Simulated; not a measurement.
Reaction (hydrogenolysis of a B–Cl bond): `C[Se]BCl` + H₂ → `B[Se]C` + HCl

Computed with an electronic-structure code on PBE0-D4/def2-TZVP structures; ΔE is electronic, products minus reactants. CCSD(T)/CBS is the MP2 limit (def2-TZVPP, def2-QZVPP) plus CCSD(T) − MP2 in def2-TZVPP, frozen cores. This one scheme is used for every species. Functionals use def2-TZVPP. For Se outer-core shells are correlated without core-valence functions, which leaves a few kJ/mol of doubt a bond. Scalar relativity is left out up to krypton. Each species was taken in one conformer, which may not be the lowest.

```
   species  PBE0 energy (Eh)
`C[Se]BCl`       -2926.69068
        H₂          -1.16849
  `B[Se]C`       -2467.17131
       HCl        -460.66547
```

Q: Work out ΔE.

A: ΔE = (-2467.17131) + (-460.66547) − (-2926.69068) − (-1.16849) = 0.02239 Eh = +0.61 eV. CCSD(T)/CBS gives +0.62 eV.

Largest T1 diagnostic among the species: 0.013.

From r2SCAN to r2SCAN0 (25 % exact exchange), in def2-TZVPP and without D4, ΔE moves by −0.04 eV. In def2-TZVPP, CCSD(T) changes the Hartree–Fock value by +0.17 eV (the triples alone add +0.05 eV) and MP2 changes it by +0.27 eV.

Wall times of runs on species here: PBE0-D4/def2-TZVP vibrational analysis (4 runs), 0.15 s to 3.3 min each. They ran on 2 to 4 threads of Arm Neoverse V1 (where recorded). Some shared hosts; development build.
